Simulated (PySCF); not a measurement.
Computed data sheet: WS(OMe)4, `C[O][W](=[S])([O]C)([O]C)[O]C`

Species: WS(OMe)4, C4H12O4SW (singlet state).
Bonds: W1–S2, W1–O3, W1–O8, W1–O13, W1–O18, O3–C4, O8–C9, O13–C14, O18–C19. Hydrogens: H5, H6, H7 on C4; H10, H11, H12 on C9; H15, H16, H17 on C14; H20, H21, H22 on C19.

From PBE0-D3(BJ)/def2-SVP geometry optimisation, gas phase, def2 core potentials past Kr (PySCF):

| Item | Value |
| --- | --- |
| Rotational constants A, B, C | 0.886, 0.777, 0.706 GHz |

From PBE0/def2-SVPD ground state and vertical TDDFT (core frozen in the response) (PySCF):

| Item | Value |
| --- | --- |
| Dipole moment | 4.00 D |
| HOMO energy | -7.10 eV |
| LUMO energy | -2.14 eV |
| HOMO–LUMO gap | 4.96 eV |
| Lowest singlet excitation | 3.45 eV (359 nm, f = 0.002) |
| Lowest triplet excitation (Tamm–Dancoff) | 3.33 eV |
| Static isotropic polarisability | 142.2 au |

From PBE0/pcSseg-1 (def2-TZVP on W) ground state and GIAO shieldings (PySCF):

| Quantity | Value |
| --- | --- |
| Lowest Mulliken atomic charge | -0.60 e on O8 |
| Highest Mulliken atomic charge | +1.27 e on W1 |
| 13C chemical shifts (computed TMS as zero) by class | 65.6 (C4/C9/C14/C19) ppm |
| 1H chemical shifts (computed TMS as zero) by class | 4.14 (H5/H6/H7/H10/H11/H12/H15/H16/H17/H20/H21/H22) ppm |
| Mayer bond orders between heavy atoms | W1–S2 2.05, W1–O3 1.03, W1–O8 0.98, W1–O13 1.04, W1–O18 0.99, O3–C4 0.90, O8–C9 0.90, O13–C14 0.90, O18–C19 0.90 |

Monoisotopic mass (most abundant isotopes): 339.9966 u.

S1 lies 1.51 eV below the HOMO–LUMO gap; its leading configuration is HOMO→LUMO, weight 1.00. The dipole equals about 13.3 × 10⁻³⁰ C·m (1 D = 3.33564 × 10⁻³⁰ C·m). The polarisability is 21.07 Å³ as a volume (1 au = 0.148185 Å³). The principal polarisabilities are 134.5, 145.9 and 146.2 au; their mean is the isotropic value. With B = h/(8π²I), that is 505.379 GHz u Å² over I, the principal moments of inertia are 570.3, 650.6 and 716.1 u Å² (most abundant isotopes). No computed singlet falls in the visible range (750 to 380 nm, 1.65 to 3.26 eV); S1 lies 0.19 eV above its blue end. The 10 singlets span 3.45 to 5.08 eV, and their oscillator strengths add up to 0.04.

Geometry: PBE0-D3(BJ)/def2-SVP; no solvent or vibrations. Atoms past krypton carry effective core potentials; spin–orbit coupling is left out. Atoms bound to W lack the heavy atom's spin–orbit term in their shielding, so their NMR values are less reliable. NMR classes are plain means over equivalent atoms (diastereotopic ones count apart unless rotation or inversion swaps them), as if these changed places fast; in this geometry the members of some classes differ.

For the NMR shielding job (PBE0/pcSseg-1 (def2-TZVP on W)), time: 1.7 min wall (grids of density and orbitals included); peak memory 1.5 GiB. Hardware: one thread, Arm Neoverse V1 (aarch64), on a shared host.
